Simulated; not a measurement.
A geometry optimisation was started from the structure below. H6O2Si2 (intended: SMILES O[SiH](O)[SiH3]), H9 moved onto O3.

```xyz
10

O     -0.8881    -1.4156    -1.0297
Si    -0.2565    -0.4098     0.2088
O     -0.9142     1.1682     0.0567
Si     1.9668    -0.3122     0.0200
H     -1.8592    -1.4628    -0.8419
H     -0.6105    -0.9672     1.5231
H     -0.5811     1.6556     0.8518
H      2.3206     0.2422    -1.2951
H     -1.6862     0.9503    -0.5733
H      2.5083     0.5514     1.0796
```
Charge 0, spin multiplicity 1.

Problem. What does the optimisation end at, by PBE0/def2-TZVP, restricted?

Solution. After 24 energy evaluations the energy has fallen by 222.0 kJ/mol and it keeps the bonding that the shown geometry already has, which is not the intended one. The end point (C1): minimum.

Final geometry:
Bond lengths (Å): O1–Si2 1.656, O1–H5 0.959, Si2–O3 1.974, Si2–Si4 2.290, Si2–H6 1.496, O3–H7 0.978, O3–H9 0.969, Si4–H8 1.543, Si4–H10 1.549; angles (°): Si2–O1–H5 117.3, O1–Si2–O3 94.7, O1–Si2–Si4 124.2, O1–Si2–H6 105.7, O3–Si2–Si4 101.2, O3–Si2–H6 95.8, Si4–Si2–H6 124.9, Si2–O3–H7 98.7, Si2–O3–H9 108.0, H7–O3–H9 107.3, Si2–Si4–H8 83.2, Si2–Si4–H10 78.6, H8–Si4–H10 92.0.

Another start of this set ends 245.4 kJ/mol lower at this level (the intended structure, SMILES O[SiH](O)[SiH3]; C1). Bonds are judged by distance (1.2 times the sum of covalent radii, 1.32 for bridging hydrogen, 1.5 where pieces are held stiffly; atoms across a flat four-ring of two O, N, S or halogen bridges, and doubly bridged s-block atoms, are not joined).
